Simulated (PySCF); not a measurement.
Gas-phase reaction: (CH₃)₂SiF₂ + CH₃SiH + CH₂FCF₃ ⇌ 2 SiF₃ + CH₃C(CH₃)₂CH₃

Method: PySCF energies plus ideal-gas RRHO corrections (1 bar). † marks an energy on the PBE0/def2-TZVP geometry and frequencies. MP2 freezes the core. Open shells (unrestricted): SiF₃ (multiplicity 2); the rest are closed-shell singlets. B3LYP is the form with VWN-RPA correlation. CH₃SiH: computed as isolated molecules; such fragments, hydroxides, amides, oligomers or adducts are transient or little studied in the gas. MP2 isn't extrapolated to the basis-set limit.

PBE/def2-TZVP† gives ΔH°(298 K) = -477 kJ.

Problem. What do HF/def2-TZVP†, B3LYP/def2-TZVP†, MP2/def2-TZVPP† give?

Solution. HF/def2-TZVP†: -571 kJ; B3LYP/def2-TZVP†: -494 kJ; MP2/def2-TZVPP†: -572 kJ. For scale, ΔH°(298 K) is -477 kJ at this level, -472 kJ at ωB97M-V/def2-TZVP†, and runs from -572 to -379 kJ over the 18 levels computed.
